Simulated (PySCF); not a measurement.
**The 31-electron isoelectronic series, spin-free X2C**

Calculated with PySCF 2.14 from differences of total energies of unrestricted determinants, without spin-orbit coupling. Each ion has its own even-tempered basis scaled to its charge (18s14p8d4f4g for the first); frozen: [Ne]. Ionisation energies in eV, correlation energies of the ion in mhartree.

```json
{"ion": "Bi⁵²⁺", "configuration": "[Ar] 3d10 4s2 4p1 (2P)", "UHF": "3020.7", "MP2 (outer shells)": "3021.8", "LDA": "3023.9", "PBE": "3023.3", "PBE0": "3022.9", "r2SCAN": "3022.8", "E_corr MP2": "n/a", "NIST (with spin-orbit, Breit and QED)": "3151 ± 4 (t)"}
{"ion": "Fr⁵⁶⁺", "configuration": "[Ar] 3d10 4s2 4p1 (2P)", "UHF": "3466.7", "MP2 (outer shells)": "3467.8", "LDA": "3470.0", "PBE": "3469.4", "PBE0": "3469.0", "r2SCAN": "3468.9", "E_corr MP2": "-1041.4", "NIST (with spin-orbit, Breit and QED)": "3635 ± 5 (t)"}
{"ion": "Th⁵⁹⁺", "configuration": "[Ar] 3d10 4s2 4p1 (2P)", "UHF": "3822.9", "MP2 (outer shells)": "3824.0", "LDA": "3826.3", "PBE": "3825.7", "PBE0": "3825.3", "r2SCAN": "3825.1", "E_corr MP2": "-1045.7", "NIST (with spin-orbit, Breit and QED)": "4025 ± 7 (t)"}
{"ion": "U⁶¹⁺", "configuration": "[Ar] 3d10 4s2 4p1 (2P)", "UHF": "4071.4", "MP2 (outer shells)": "4072.6", "LDA": "4074.9", "PBE": "4074.3", "PBE0": "4073.9", "r2SCAN": "4073.7", "E_corr MP2": "-1049.3", "NIST (with spin-orbit, Breit and QED)": "4299 ± 12 (t)"}
{"ion": "Np⁶²⁺", "configuration": "[Ar] 3d10 4s2 4p1 (2P)", "UHF": "4198.1", "MP2 (outer shells)": "4199.3", "LDA": "4201.6", "PBE": "4201.0", "PBE0": "4200.6", "r2SCAN": "4200.3", "E_corr MP2": "-1050.4", "NIST (with spin-orbit, Breit and QED)": "4441 ± 15 (t)"}
{"ion": "Pu⁶³⁺", "configuration": "[Ar] 3d10 4s2 4p1 (2P)", "UHF": "4328.6", "MP2 (outer shells)": "4329.7", "LDA": "4332.1", "PBE": "4331.5", "PBE0": "4331.1", "r2SCAN": "4330.9", "E_corr MP2": "-1051.9", "NIST (with spin-orbit, Breit and QED)": "4585 ± 19 (t)"}
{"ion": "Am⁶⁴⁺", "configuration": "[Ar] 3d10 4s2 4p1 (2P)", "UHF": "4459.5", "MP2 (outer shells)": "4460.6", "LDA": "4462.9", "PBE": "4462.4", "PBE0": "4462.0", "r2SCAN": "4461.7", "E_corr MP2": "-1054.4", "NIST (with spin-orbit, Breit and QED)": "4733 ± 24 (t)"}
{"ion": "Cm⁶⁵⁺", "configuration": "[Ar] 3d10 4s2 4p1 (2P)", "UHF": "4594.2", "MP2 (outer shells)": "4595.4", "LDA": "4597.7", "PBE": "4597.2", "PBE0": "4596.8", "r2SCAN": "4596.5", "E_corr MP2": "-1056.1", "NIST (with spin-orbit, Breit and QED)": "4880 ± 30 (t)"}
{"ion": "Cf⁶⁷⁺", "configuration": "[Ar] 3d10 4s2 4p1 (2P)", "UHF": "4867.3", "MP2 (outer shells)": "4868.4", "LDA": "4870.8", "PBE": "4870.3", "PBE0": "4869.8", "r2SCAN": "4869.5", "E_corr MP2": "-1058.6", "NIST (with spin-orbit, Breit and QED)": "5190 ± 40 (t)"}
```

Interpolate the row of Bk⁶⁶⁺.

configuration [Ar] 3d10 4s2 4p1 (2P); UHF 4729.9; MP2 (outer shells) 4731.1; LDA 4733.4; PBE 4732.9; PBE0 4732.5; r2SCAN 4732.2; E_corr MP2 -1057.0; NIST (with spin-orbit, Breit and QED) 5040 ± 40 (t).

Each ion has its own basis, so a series isn't perfectly smooth.

NIST values marked (s) are semi-empirical, (t) theoretical. Open shells are high-spin determinants of the terms that Hund's rules give.

Spin-orbit coupling of the open shells is absent from the calculated values and included in NIST's; it grows fast with Z.
